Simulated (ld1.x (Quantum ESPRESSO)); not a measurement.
LDA (PZ) PAW dataset for Rh, scalar-relativistic all-electron reference.

Rh, PAW, made with ld1.x (Quantum ESPRESSO) 7.5 (LDA (PZ), scalar-relativistic). Core [Ar] 3d10, reference 4s2 4p6 4d9 5s0 5p0. Waves: 4s (bound): rcut 1.30, rcutus 1.55 bohr; 5s (bound, empty): rcut 1.30, rcutus 1.55 bohr; 4p (bound): rcut 1.45, rcutus 1.70 bohr; 5p (bound, empty): rcut 1.45, rcutus 1.70 bohr; 4d (bound): rcut 1.20, rcutus 1.55 bohr; 4d channel at 0.1 Ry: rcut 1.20, rcutus 1.55 bohr. Local part: all-electron potential smoothed inside 1.20 bohr (lloc = -1). Core correction: Bessel-smoothed model core, default radius (core density twice the valence density). Augmentation charge: PSQ, inside the norm-conserving radii.

All-electron outer shells of the reference configuration (LDA (PZ), scalar-relativistic, ld1.x):

```csv
shell,level (eV),outermost node (bohr),outermost maximum (bohr)
3p,-479.37,0.15,0.34
3d,-297.81,–,0.29
4s,-79.53,0.47,0.88
4p,-47.61,0.47,0.94
4d,-3.85,0.46,1.15
5s,-3.65,1.20,2.73
5p,-0.48,1.37,4.13
```

Results:

```
Configuration tests                       : test run stopped at test 6 of 9 (negative rho)
Lowest eigenvalue of the overlap operator : -0.08 (p channel); it is negative, so in a basis up to 400 Ry S is not positive definite and the file is unfit for use
Density cutoff estimated by the generator : 321 Ry
```

The ghost test of this file was not conclusive. Its overlap operator is not positive definite in a basis up to 400 Ry (lowest eigenvalue p -0.08), so the file is unfit for use: the generalised eigenproblem breaks down once the basis is large enough, and its test numbers describe a broken file.

Generation and tests took about 1.6 s on one core of a shared server CPU.
